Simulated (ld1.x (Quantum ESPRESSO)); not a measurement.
The numbers below are computed, except where a source is named.
## Hardness and transferability of assorted potentials

Generated with ld1.x 7.5 (TM, RRKJ, ultrasoft, PAW), atompaw 4.2 or ONCVPSP 4.0.1. The cutoff is in Ry: for ld1.x and atompaw files where the sum of valence levels is converged to 10 mRy in a Bessel basis, for ONCV files where the hardest occupied wave has 1 mHa per electron of residual kinetic energy. The error is the largest all-electron minus pseudo excitation energy over each file’s own test configurations (ionisations up to +4, promotions, holes and added fractions of an electron), all of which were solved. The labels leave out finer settings (local radius, basis sizes, second energies), which also bear on the numbers. Spin-polarised tests are not counted. The rows are a selection from randomly drawn settings: files with unsolved tests, undetermined cutoffs or missed reference levels are left out.

A true bound ghost makes a file unfit for plane-wave use even where its test errors are small: the radial tests pick states by their node count and pass the ghost by.

| element | potential | cutoff (Ry) | largest error (meV) | bound ghosts |
| --- | --- | --- | --- | --- |
| Cu | TM semilocal, PBE, scalar-relativistic, rc 0.65/0.75/1.20 (spd), local s, core correction no, reference 3s2 3p6 3d10 4s0 4p0 | 300 | -96 | none |
| Ga | TM semilocal, LDA (PZ), scalar-relativistic, rc 1.70/1.70 (sp), local p, core correction yes, reference 4s2 4p1 | 21 | -179 | none |
| Ge | TM, PBE, fully relativistic, rc 1.90/2.10/1.90 (spd), local d, core correction no, reference 4s2 4p1.5 | 18 | +52 | s, p3/2, p1/2 |
| Ge | RRKJ, PBEsol, scalar-relativistic, rc 1.85/1.90 (sp), local s, core correction no, reference 4s2 4p2 | 30 | +34 | none |
| Br | RRKJ, PBE, scalar-relativistic, rc 1.50/1.30/1.45 (spd), local smoothed, core correction yes, reference 4s2 4p5 | 60 | +5.1 | none |
| Te | TM, BLYP, fully relativistic, rc 1.75/2.35/1.20 (spd), local s, core correction yes, reference 4d10 5s2 5p4 | 110 | +18 | none |

Question: Fill in the row for Re: TM, PBE, scalar-relativistic, rc 2.55/3.10/2.55/3.15 (spdf), local s, core correction no, reference 5d5 6s0 6p0.

Answer: cutoff 30 Ry, largest error +155 meV, bound ghosts: none.

Question: Fill in the row for C: ultrasoft, PBE, non-relativistic, rc 1.35/1.45/1.30 (spd), local smoothed, core correction yes, reference 2s2 2p1.

Answer: cutoff 25 Ry, largest error -16 meV, bound ghosts: none.

Question: Fill in the row for Am: TM semilocal, PBE, scalar-relativistic, rc 2.45/4.20/2.35 (spd), local d, core correction yes, reference 6d1 7s2 7p0.

Answer: cutoff 12 Ry, largest error -134 meV, bound ghosts: none.

Time and hardware: 9 timed runs behind this needed 0.8 to 2.6 s of wall time each (median 1.8 s), on one thread (processor not recorded).
